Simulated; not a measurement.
Reactions of BH$_{6}$InSi, SMILES `B[SiH2][InH2]`.

Isolated molecules relaxed with PBE0-D4/def2-TZVP; ΔE leaves out vibrations. CBS: MP2 limit from def2 TZ/QZ plus the TZ coupled-cluster correction, frozen cores. This one scheme is used for every species. def2 core potentials past Kr. For In outer-core shells are correlated without core-valence functions, which leaves a few kJ/mol of doubt a bond. Each species was taken in one conformer, which may not be the lowest.

```json
{"reaction": "`B[SiH2][InH2]` + H–F → `F[SiH2][InH2]` + BH₃", "HF/CBS(def2) (kJ/mol)": "-193", "CCSD(T)/CBS(def2) (kJ/mol)": "-98"}
{"reaction": "`B[SiH2][InH2]` + `OBF` → `B[SiH2]OBF` + `[InH3]`", "HF/CBS(def2) (kJ/mol)": "-108", "CCSD(T)/CBS(def2) (kJ/mol)": "-18"}
{"reaction": "`B[SiH2][InH2]` + `CC(=N)N` → `BCC(=N)N` + `[SiH3][InH2]`", "HF/CBS(def2) (kJ/mol)": "-55", "CCSD(T)/CBS(def2) (kJ/mol)": "5"}
{"reaction": "`B[SiH2][InH2]` + `NC(F)S` → `BNC(F)S` + `[SiH3][InH2]`", "HF/CBS(def2) (kJ/mol)": "-184", "CCSD(T)/CBS(def2) (kJ/mol)": "-130"}
{"reaction": "`B[SiH2][InH2]` + H₂ → `[SiH3][InH2]` + BH₃", "HF/CBS(def2) (kJ/mol)": "-94", "CCSD(T)/CBS(def2) (kJ/mol)": "-5"}
{"reaction": "`B[SiH2][InH2]` + HCl → `B[SiH2]Cl` + `[InH3]`", "HF/CBS(def2) (kJ/mol)": "-112", "CCSD(T)/CBS(def2) (kJ/mol)": "-29"}
{"reaction": "`B[SiH2][InH2]` + `B[SiH2]O` → `BO[SiH2]B` + `[SiH3][InH2]`", "HF/CBS(def2) (kJ/mol)": "-207", "CCSD(T)/CBS(def2) (kJ/mol)": "-133"}
{"reaction": "`B[SiH2][InH2]` + `O[SiH2]F` → `B[SiH2]O[SiH2]F` + `[InH3]`", "HF/CBS(def2) (kJ/mol)": "-127", "CCSD(T)/CBS(def2) (kJ/mol)": "-36"}
{"reaction": "`B[SiH2][InH2]` + `C=N` → `B[SiH2]N=C` + `[InH3]`", "HF/CBS(def2) (kJ/mol)": "-47", "CCSD(T)/CBS(def2) (kJ/mol)": "33"}
{"reaction": "`B[SiH2][InH2]` + SiH₄ → `[SiH3][SiH2][InH2]` + BH₃", "HF/CBS(def2) (kJ/mol)": "-51", "CCSD(T)/CBS(def2) (kJ/mol)": "2"}
```

Largest T1 diagnostic: 0.015, for `B[SiH2][InH2]`.

Wall-clock times of runs on species here (2 to 12 atoms): PBE0-D4/def2-TZVP relaxation (23 runs), 0.15 to 85 s each; PBE0-D4/def2-TZVP vibrational analysis (20 runs), 0.15 s to 3 min each. They ran on 2 to 4 threads of various AMD EPYC and Arm Neoverse processors (where recorded). Some hosts were shared, and the program was a development build.
